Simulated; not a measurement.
Consider the redistribution: `[CH3][SnH2][SiH3]` + `CC[O][SbH][SiH3]` → `CC[O][SnH2][CH3]` + `[SiH3][SbH][SiH3]`.

Isolated molecules relaxed with PBE0-D4/def2-TZVP; ΔE leaves out vibrations. CBS: MP2 limit from def2 TZ/QZ plus the TZ coupled-cluster correction, frozen cores. Functionals use def2-TZVPP. B3LYP here is the variant with VWN-RPA as its local correlation; programs differ in this. Elements past krypton have def2 core potentials. For Sb, Sn outer-core shells are correlated without core-valence functions, which leaves a few kJ/mol of doubt a bond. Each species was taken in one conformer, which may not be the lowest.

```csv
level,ΔE (kcal/mol),difference from CCSD(T)/CBS
r2SCAN-D4,-10.5,0.8
B3LYP-D4,-9.5,1.8
B2PLYP,-10.2,1.1
PBE0,-10.4,0.9
B3LYP,-8.9,2.4
HF/def2-TZVPP,-11.6,-0.3
MP2/def2-TZVPP,-12.6,-1.3
CCSD/def2-TZVPP,-11.1,0.2
HF/def2-QZVPP,-11.3,0.0
CCSD/CBS(def2),-11.3,0.0
CCSD(T)/CBS,-11.3,0
```

Largest T1 diagnostic among the species: 0.014.

From PBE to PBE0 (25 % exact exchange), in def2-TZVPP and without D4, ΔE moves by −1.4 kcal/mol.

CCSD(T)/CBS has its own doubt, a few kJ/mol and more with outer-core shells, so smaller differences from it don't rank the levels.

Wall times of runs on species here (10 to 15 atoms): PBE0-D4/def2-TZVPP single point (4 runs), 2.6 to 16 s each on 2 to 4 threads, plus one NVIDIA H100 GPU for 2 of the runs; PBE0-D4/def2-TZVP vibrational analysis (2 runs), 2 to 2.1 min each on 4 threads. They ran on AMD EPYC 7R13 or Arm Neoverse V1 (where recorded). Some hosts and some GPUs were shared with other jobs. The program was a development build.
